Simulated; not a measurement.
Bk LXVI, configuration [Ar] 3d10 4s2 4p2 (the NIST ground configuration). All-electron calculation, Dirac Kohn-Sham, BLYP, spin-unpolarised, spherical densities, finite nucleus; open shells fill j = l - 1/2 first; Fermi nuclear charge, rms radius 5.82 fm (estimated from 0.836 A^(1/3) + 0.57 fm). Program: a radial shooting solver on a logarithmic mesh with Libxc functionals.

Normalised radial functions P(r) = r R(r) (large component), r in bohr:

r,3s1/2,3d3/2
0.001188,0.7366,0.0006
0.001329,0.7835,0.0007
0.001499,0.8347,0.0009
0.00169,0.8866,0.0012
0.001905,0.9384,0.0016
0.002148,0.9892,0.0021
0.002403,1.0347,0.0026
0.002709,1.0802,0.0035
0.003055,1.1206,0.0045
0.003444,1.1540,0.0059
0.003852,1.1767,0.0077
0.004343,1.1897,0.0101
0.004897,1.1878,0.0133
0.005521,1.1679,0.0176
0.006225,1.1263,0.0232
0.006963,1.0648,0.0301
0.007851,0.9711,0.0399
0.008852,0.8454,0.0527
0.009981,0.6851,0.0696
0.01125,0.4887,0.0917
0.01259,0.2729,0.1185
0.01419,0.0092,0.1553
0.016,-0.2829,0.2029
0.01804,-0.5942,0.2638
0.02034,-0.9111,0.3410
0.02275,-1.1960,0.4305
0.02565,-1.4680,0.5485
0.02892,-1.6794,0.6924
0.03261,-1.8012,0.8648
0.03677,-1.8046,1.0671
0.04113,-1.6792,1.2822
0.04637,-1.3919,1.5377
0.05228,-0.9441,1.8120
0.05895,-0.3515,2.0935
0.06646,0.3485,2.3658
0.07434,1.0475,2.5932
0.08382,1.7749,2.7858
0.0945,2.4003,2.9020
0.1066,2.8481,2.9207
0.1201,3.0640,2.8285
0.1344,3.0384,2.6409
0.1515,2.7867,2.3429
0.1708,2.3596,1.9705
0.1926,1.8391,1.5609
0.2154,1.3465,1.1822
0.2429,0.8797,0.8162
0.2739,0.5182,0.5177
0.3088,0.2723,0.2985
0.3482,0.1260,0.1545
0.3894,0.0540,0.0748
0.4391,0.0187,0.0302
0.495,0.0054,0.0104
0.5582,0.0013,0.0030
0.6293,0.0002,0.0007
0.7039,0.0000,0.0002
0.7936,0.0000,0.0000
0.8948,0.0000,0.0000

3s1/2: eigenvalue -10330.3 eV, 2 radial nodes at r = 0.0142, 0.0627 bohr, <r> = 0.134 bohr, 90 % of the charge inside 0.197 bohr. 3d3/2: eigenvalue -8205.2 eV, 0 radial nodes, <r> = 0.123 bohr, 90 % of the charge inside 0.189 bohr.

Run time: the calculation behind this took 0.08 s of wall time on one thread (processor not recorded).
